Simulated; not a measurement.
The numbers below are computed, except where a source is named.
Isoelectronic series with 12 electrons, each ion in its NIST ground configuration. Code: a radial shooting solver on a logarithmic mesh with Libxc functionals. Model: scalar-relativistic Kohn-Sham, SCAN, spin-polarised, spherical densities, finite nucleus; meta-GGA in the generalised Kohn-Sham scheme; Fermi nuclear charge, rms radius of each element as measured or else 0.836 A^(1/3) + 0.57 fm. Total energies (hartree) and orbital eigenvalues (Ry):

ion    configuration  E (hartree)         3s         2p         2s
Ni16+       [Ne] 3s2  -1393.88377  -40.77569  -103.0190  -112.9991
Kr24+       [Ne] 3s2  -2413.76412  -83.28676  -201.8703  -217.2374
Ru32+       [Ne] 3s2  -3728.37717  -141.2103  -334.0608  -357.2142
Te40+       [Ne] 3s2  -5351.70829  -215.3014  -500.3845  -535.2386
Nd48+       [Ne] 3s2   -7302.2034  -306.5896  -701.8455  -754.4598
Er56+       [Ne] 3s2   -9603.8590  -416.4491  -939.6632  -1019.103
Os64+       [Ne] 3s2  -12288.2383  -546.7192  -1215.284  -1334.885
Po72+       [Ne] 3s2  -15396.9746  -699.8748  -1530.398  -1709.622
U80+        [Ne] 3s2  -18985.5556  -879.2875  -1886.963  -2154.131
Fm88+       [Ne] 3s2  -23133.1711  -1089.790  -2287.216  -2684.282

Cost: 10 timed runs behind this needed 0.11 to 0.63 s of wall time each (median 0.12 s), on one thread (processor not recorded).
